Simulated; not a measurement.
Reactions of `[SiH3]B1B[SiH2]1`.

Gas-phase electronic energies from the program, PBE0-D4/def2-TZVP geometries. CCSD(T)/CBS is the MP2 limit (def2-TZVPP, def2-QZVPP) plus CCSD(T) − MP2 in def2-TZVPP, frozen cores. This one scheme is used for every species. Each species was taken in one conformer, which may not be the lowest. Close contacts that the SMILES don't draw, and that count in the energies: H···Al 1.98 Å in `[CH3][AlH][SiH2]S[SiH3]`.

(1) Order these by ΔE at CCSD(T)/CBS, lowest first. (Estimate.)
A. `[SiH3]B1B[SiH2]1` + NH₃ → `NB1B[SiH2]1` + SiH₄
B. `[SiH3]B1B[SiH2]1` + `OBN[SiH3]` → `OBN([SiH3])[SiH3]` + `B1B[SiH2]1`
C. `[SiH3]B1B[SiH2]1` + `[CH3][AlH][SiH2]S` → `[CH3][AlH][SiH2]S[SiH3]` + `B1B[SiH2]1`
D. `[SiH3]B1B[SiH2]1` + H–F → `FB1B[SiH2]1` + SiH₄
E. `[SiH3]B1B[SiH2]1` → `B1B[SiH2]1` + `[SiH2]`
F. `[SiH3]B1B[SiH2]1` + `[SiH3]C1=CN1` → `[SiH3]C1=CN1[SiH3]` + `B1B[SiH2]1`
G. `[SiH3]B1B[SiH2]1` + `C[SiH](F)Cl` → `F[SiH](Cl)C[SiH3]` + `B1B[SiH2]1`

Largest T1 diagnostic: 0.016, for `FB1B[SiH2]1`.

## Answers

(1) D (-96.8 kJ/mol), A (-78.4 kJ/mol), C (-59.8 kJ/mol), B (-27.5 kJ/mol), F (-4.0 kJ/mol), G (+19.7 kJ/mol), E (+257.3 kJ/mol).

Wall-clock times of runs on species here (2 to 14 atoms): PBE0-D4/def2-TZVPP single point (16 runs), 0.15 to 7 s each; PBE0-D4/def2-TZVP vibrational analysis (12 runs), 0.9 s to 4.7 min each. They ran on 2 to 4 threads of various AMD EPYC, Arm Neoverse and Intel Xeon processors (where recorded). Some hosts were shared, and the program was a development build.
